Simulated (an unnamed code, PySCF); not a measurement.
Reaction R1 + R2 → P1, each structure at its B3LYP-D3(BJ)/def2-TZVP stationary point, reached from a drawn start (curvature not checked).
P1, FH3O (SMILES F.O) (charge 0, multiplicity 1):
| atom | x (Å) | y (Å) | z (Å) |
|---|---|---|---|
| O | 0.1655 | 0.0645 | 0.7099 |
| H | -0.4929 | -0.4498 | 1.1903 |
| H | 1.0074 | -0.3876 | 0.8345 |
| H | -0.2299 | 0.3416 | -0.9102 |
| F | -0.4499 | 0.4313 | -1.8244 |
R1, H2O (SMILES O) (charge 0, multiplicity 1):
```xyz
3

O      0.000     0.000     0.390
H      0.000     0.765    -0.195
H      0.000    -0.765    -0.195
```
R2: HF (SMILES F), charge 0, multiplicity 1.

P less R. No zero-point or thermal terms. One arrangement of each flexible species, with no search for the lowest. No counterpoise correction.

Correlated levels freeze the cores.

Run with the unnamed code; PySCF for the D3/D4 terms. No computed number here is a measurement.

```csv
level,reaction energy (kcal/mol)
HF/aug-cc-pVTZ,-6.86
SVWN5/def2-TZVPPD,-13.64
B97M-V/def2-TZVPPD,-8.77
BHLYP/def2-TZVPPD,-9.09
BHLYP-D4/def2-TZVPPD,-9.39
CAM-B3LYP-D4/def2-TZVPPD,-9.95
wB97M-V/def2-TZVPPD,-8.90
B2PLYP-D3(BJ)/def2-TZVPPD,?
SCS-MP2/aug-cc-pVQZ,?
```

### Question
Fill in the missing entries.

### Answer

- B2PLYP-D3(BJ)/def2-TZVPPD, reaction energy (kcal/mol): -9.05
- SCS-MP2/aug-cc-pVQZ, reaction energy (kcal/mol): -8.26
